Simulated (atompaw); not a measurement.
# Pseudopotential generation for nitrogen (N): PAW (atompaw), PBEsol, scalar-relativistic.

* Element: nitrogen (N)
* Generator: atompaw 4.2.0.5
* Type: PAW
* Functional: PBEsol
* Relativity: scalar-relativistic
* Frozen core: [He]
* Valence charge: 5
* Reference configuration: 2s1.5 2p3.5
* Partial waves: 2s (bound); 2s channel at -0.15 Ry; 2p (bound); 2p channel at 1 Ry
* Local potential: bessel scheme, radius 1.10 bohr
* Core correction: smooth core density matched at 1.35 bohr
* Augmentation charge: sinc compensation charge, radius 1.25 bohr; PAW radius 1.45 bohr; waves and projectors: bloechl

(1) Estimate the cutoffs (Ry, on a coarse ladder) from which the occupation-weighted sum of valence levels, in a spherical-Bessel basis at the reference potential, stays within 10 and 1 mRy of its value at 400 Ry.

(2) What does a ghost test show?

(3) Is the overlap operator S = 1 + Σ q|β⟩⟨β| positive definite (Bessel basis up to 400 Ry)?

(4) Which valence shell sets the plane-wave cutoff?

## Answers

(1) 35 Ry and 45 Ry.

(2) No extra level below or beside the all-electron valence levels (s, p, d, f tested).

(3) Barely: its lowest eigenvalue is 0.006 (s channel).

(4) 2p: its level needs 40 Ry to come within 1 mRy, against 15 Ry for 2s.

Run time: the atompaw run behind this took 1 s of wall time on one thread (processor not recorded).
